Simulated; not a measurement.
Ideal-gas functions of Cl2H4OSi2, SMILES `O[SiH](Cl)[SiH2]Cl` at 400 K and 1 bar, from a frequency run at PBE0-D4/def2-TZVP.

Molar mass 147.11 g/mol, point group C1 (symmetry number 1), electronic degeneracy 1, moments of inertia 185.718, 470.199, 500.672 u Å². Harmonic wavenumbers (cm⁻¹, unscaled): 30, 78, 121, 220, 285, 334, 406, 480, 529, 557, 672, 755, 787, 810, 879, 934, 938, 2226, 2246, 2256, 3888.

Use S(trans) = R[1.5 ln M + 2.5 ln T − 1.1517]; rotational temperatures θ = 24.2544 K / I; S(rot) = R[ln(√π/σ · √(T³/θAθBθC)) + 1.5]; for each mode x = 1.438777 ν̃/T, S = R[x/(eˣ − 1) − ln(1 − e⁻ˣ)] and H = RT x/(eˣ − 1); 1 cm⁻¹ = 0.0119627 kJ/mol; R = 8.31446 J/(mol·K).

**Question.** By hand: the entropy, in J/(mol·K).

**Answer.** Translation 177.2. Rotation: θ = 0.1306, 0.0516, 0.0484 K, giving 125.3. Vibration, mode by mode: 26.83, 18.91, 15.30, 10.47, 8.46, 7.27, 5.87, 4.74, 4.12, 3.80, 2.74, 2.17, 1.98, 1.85, 1.52, 1.30, 1.28, 0.02, 0.02, 0.02, 0.00, in all 118.7. Electronic 0.0. Sum 421.2 J/(mol·K).

**Question.** By hand: H − E and G − E in kJ/mol, counted from the electronic energy.

**Answer.** Zero-point energy ½ × 19431 × 0.0119627 = 116.2; thermal vibration 23.2; translation, rotation and pV give 4 RT = 13.3. H − E = 152.7 kJ/mol, and G − E = 152.7 − 400 × 421.2/1000 = -15.8 kJ/mol.

Vibration gives 28 % of the entropy, 61.0 J/(mol·K) of it from the modes under 150 cm⁻¹: soft modes count most, and the harmonic formula is weakest for them. The sum counts one conformer and one mirror image; others add a mixing term.

Wall times of runs on this molecule (9 atoms): PBE0-D4/def2-TZVP relaxation, 47 s; PBE0-D4/def2-TZVP vibrational analysis, 2.3 min. They ran on 4 threads of Arm Neoverse V2. The hosts were shared, and the program was a development build.
